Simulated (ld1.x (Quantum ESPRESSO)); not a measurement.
## Configuration tests for neptunium (Np) (TM semilocal)

ld1.x (Quantum ESPRESSO) 7.5 input, shortened:

```
&input
   title='Np', zed=93., rel=1, dft='PBE', iswitch=3,
   config='[Rn] 5f4 6d1.5 7s1.5 7p0'
 /
 &inputp
   pseudotype=1, tm=.true., lloc=3,
   nlcc=.false.
 /
4
7S  1  0   1.50   0.00  3.15  3.15  0.0
6P  2  1   6.00   0.00  2.05  2.05  0.0
6D  3  2   1.50   0.00  3.30  3.30  0.0
5F  4  3   4.00   0.00  1.15  1.15  0.0
 &test
   configts(1)='5f4 6p6 6d1.5 7s1.5 7p0'
 /
```

Energies are relative to the spin-unpolarised reference configuration 5f4 6p6 6d1.5 7s1.5 7p0; without spin polarisation the order of configurations can differ from experiment. The frozen-core shift is the all-electron ΔE with the core orbitals held at their reference shape minus the fully relaxed ΔE.

```tsv
valence configuration	charge	ΔE all-electron (eV)	error AE − PS (meV)	frozen-core shift (meV)
5f4 6p6 6d1 7s2 7p0	0	-1.037	-0.5	-1.0
5f4 6p6 6d1 7s1 7p0	+1	5.779	+0.2	+3.1
5f4 6p6 6d1 7s0 7p0	+2	18.033	-5.6	+10
5f4 6p6 6d0 7s0 7p0	+3	36.382	+21	+25
5f4 6p5 6d1 7s2 7p0	+1	27.384	-62	+55
5f3 6p6 6d2 7s1 7p0	+1	9.494	+26	+41
5f3 6p6 6d2 7s2 7p0	0	2.206	-50	+37
```

ld1.x printed “convergence not achieved” for 1 of the counted tests; its residual had stalled under 1e-8, short of the target of 1e-14. A variational frozen-core shift is positive and of second order in the change. This column holds negative values, so the frozen-core run of ld1.x carries numerical noise or an error of first order here, and the column gives no more than the rough size of the effect.

Cost: the calculation behind this needed 4.8 s on one thread (processor not recorded).
